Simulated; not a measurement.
Bonds to the group Y in Y-Ge(OH)3. All species are isolated molecules in the gas phase. Each species was relaxed from one start; no search for lower structures was made at this level. Strings in code marks are SMILES.

The LUMO from two functionals at the same geometries (B3LYP-D3(BJ)/def2-SVP), both: PBE-D3(BJ)/def2-TZVP and CAM-B3LYP-D3(BJ)/def2-TZVP.

```
species                                                         PBE-D3(BJ)/def2-TZVP (eV)
--------------------------------------------------------------  -------------------------
Y = methyl (`[Ge]([OH])([OH])([CH3])[OH]`)                                          -0.72
Y = isopropyl (`C[CH](C)[Ge]([OH])([OH])[OH]`)                                      -0.73
Y = n-butyl (`CCC[CH2][Ge]([OH])([OH])[OH]`)                                        -0.69
Y = tert-butyl (`C[C](C)(C)[Ge]([OH])([OH])[OH]`)                                   -0.77
Y = vinyl                                                                           -1.74
Y = allyl (`C=C[CH2][Ge]([OH])([OH])[OH]`)                                          -1.11
Y = trifluoromethyl (`[OH][Ge]([OH])([OH])[C](F)(F)F`)                              -1.29
Y = 2,2,2-trifluoroethyl (`[OH][Ge]([OH])([OH])[CH2]C(F)(F)F`)                      -0.96
```

Q: What does CAM-B3LYP-D3(BJ)/def2-TZVP give for each?

A: 
- Y = methyl (`[Ge]([OH])([OH])([CH3])[OH]`): 1.00
- Y = isopropyl (`C[CH](C)[Ge]([OH])([OH])[OH]`): 0.99
- Y = n-butyl (`CCC[CH2][Ge]([OH])([OH])[OH]`): 1.03
- Y = tert-butyl (`C[C](C)(C)[Ge]([OH])([OH])[OH]`): 0.97
- Y = vinyl: 0.39
- Y = allyl (`C=C[CH2][Ge]([OH])([OH])[OH]`): 0.84
- Y = trifluoromethyl (`[OH][Ge]([OH])([OH])[C](F)(F)F`): 0.49
- Y = 2,2,2-trifluoroethyl (`[OH][Ge]([OH])([OH])[CH2]C(F)(F)F`): 0.85
Over these rows, drawn at random from the members with no instability flagged (it was tested for open shells, ions and some series alone), PBE minus CAM-B3LYP-D3(BJ): mean -1.82 eV, from -2.13 eV to -1.72 eV.
